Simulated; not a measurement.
Reactions of BCl2H2N, SMILES `NB(Cl)Cl`.

Isolated molecules relaxed with PBE0-D4/def2-TZVP; ΔE leaves out vibrations. CBS: MP2 limit from def2 TZ/QZ plus the TZ coupled-cluster correction, frozen cores. This one scheme is used for every species. Functionals use def2-TZVPP. For Ga, Ge outer-core shells are correlated without core-valence functions, which leaves a few kJ/mol of doubt a bond. Scalar relativity is left out up to krypton. Each species was taken in one conformer, which may not be the lowest.

| reaction | CCSD(T)/CBS(def2) (kcal/mol) |
| --- | --- |
| `NB(Cl)Cl` + `[OH][GeH3]` → `NB(Cl)[O][GeH3]` + HCl | -9.0 |
| `NB(Cl)Cl` + `N#C[SiH2][GaH2]` → `N#CB(Cl)Cl` + `N[SiH2][GaH2]` | ? |
| `NB(Cl)Cl` + `F[Si](F)(F)BCl` → `F[Si](F)(F)B(Cl)Cl` + `NBCl` | -3.7 |
| `NB(Cl)Cl` + `NBO[SiH3]` → `NBCl` + `NB(Cl)O[SiH3]` | -1.2 |
| `NB(Cl)Cl` + `N=C=O` → `O=C=NB(Cl)Cl` + NH₃ | 6.7 |
| `NB(Cl)Cl` + `C#C` → `C#CB(Cl)Cl` + NH₃ | ? |
| `NB(Cl)Cl` + `COC=S` → `NB(Cl)OC=S` + `CCl` | -9.3 |

Fill in the missing values. (An estimate is asked.)

Computed: `NB(Cl)Cl` + `N#C[SiH2][GaH2]` → `N#CB(Cl)Cl` + `N[SiH2][GaH2]`: +23.8 kcal/mol; `NB(Cl)Cl` + `C#C` → `C#CB(Cl)Cl` + NH₃: +19.0 kcal/mol.

Largest T1 diagnostic: 0.018, for `N=C=O`.

Wall-clock times of runs on species here (2 to 10 atoms): PBE0-D4/def2-TZVPP single point (20 runs), 0.2 to 5.5 s each; PBE0-D4/def2-TZVP vibrational analysis (20 runs), 1.5 s to 3.4 min each. They ran on 2 to 4 threads of various AMD EPYC, Arm Neoverse and Intel Xeon processors (where recorded). Some hosts were shared with other jobs. The program was a development build.
